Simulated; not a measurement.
Isolated molecules relaxed with PBE0-D4/def2-TZVP; ΔE leaves out vibrations. CCSD(T)/CBS adds triple-zeta CCSD(T) − MP2 to the extrapolated MP2 energy (def2 sets, frozen cores). This one scheme is used for every species. Functionals use def2-TZVPP. B3LYP here is the variant with VWN-RPA as its local correlation; programs differ in this. For Se outer-core shells are correlated without core-valence functions, which leaves a few kJ/mol of doubt a bond. Scalar relativity is left out up to krypton. One conformer a species, not always the lowest.

`B[Se][CH2][AlH][SH]` + `C=O` → `B[Se]C=O` + `[CH3][AlH][SH]`  (formal exchange of groups at the Se–C bond)

Problem. Is it downhill or uphill in electronic energy at CCSD(T)/CBS, and by how much? (An estimate is asked.)

Solution. The calculation gave: Downhill: ΔE = -23.7 kJ/mol.

Problem. What do these levels give: PBE0-D4, ωB97X-V, B2PLYP, PBE, PBE0, B3LYP, MP2/def2-TZVPP, SCS-MP2/def2-TZVPP, MP2/def2-QZVPP, SCS-MP2/def2-QZVPP, HF/CBS(def2), MP2/CBS(def2)? (Best estimate.)

Solution. Computed: PBE0-D4 -31.8, ωB97X-V -30.3, B2PLYP -40.9, PBE -47.2, PBE0 -38.8, B3LYP -50.6, MP2/def2-TZVPP -25.4, SCS-MP2/def2-TZVPP -25.6, MP2/def2-QZVPP -25.0, SCS-MP2/def2-QZVPP -25.3, HF/CBS(def2) -38.9, MP2/CBS(def2) -24.7 kJ/mol.

Largest T1 diagnostic among the species: 0.016.

The D4 term adds +12.5 kJ/mol with B3LYP and +7.1 kJ/mol with PBE0; it sums over pairs of atoms, weighted by their polarisabilities, and B3LYP, whose exchange is more repulsive, gets the larger term. In def2-TZVPP, CCSD(T) changes the Hartree–Fock value by +14.5 kJ/mol (the triples alone add +0.6 kJ/mol) and MP2 changes it by +13.4 kJ/mol. From PBE to PBE0 (25 % exact exchange), in def2-TZVPP and without D4, ΔE moves by +8.3 kJ/mol.

Wall times of runs on species here (4 to 11 atoms): PBE0-D4/def2-TZVPP single point (4 runs), 0.35 to 6 s each on 2 to 4 threads; CCSD(T)/def2-QZVPP single point (2 runs), 7 to 23 s each on 2 threads, plus one NVIDIA H100 GPU for one of the runs; PBE0-D4/def2-TZVP relaxation (4 runs), 4.1 s to 2.8 min each on 2 to 4 threads; PBE0-D4/def2-TZVP vibrational analysis (3 runs), 4 s to 2.4 min each on 2 threads. The processor was Arm Neoverse V1 (where recorded). Some hosts and some GPUs were shared, and the program was a development build.
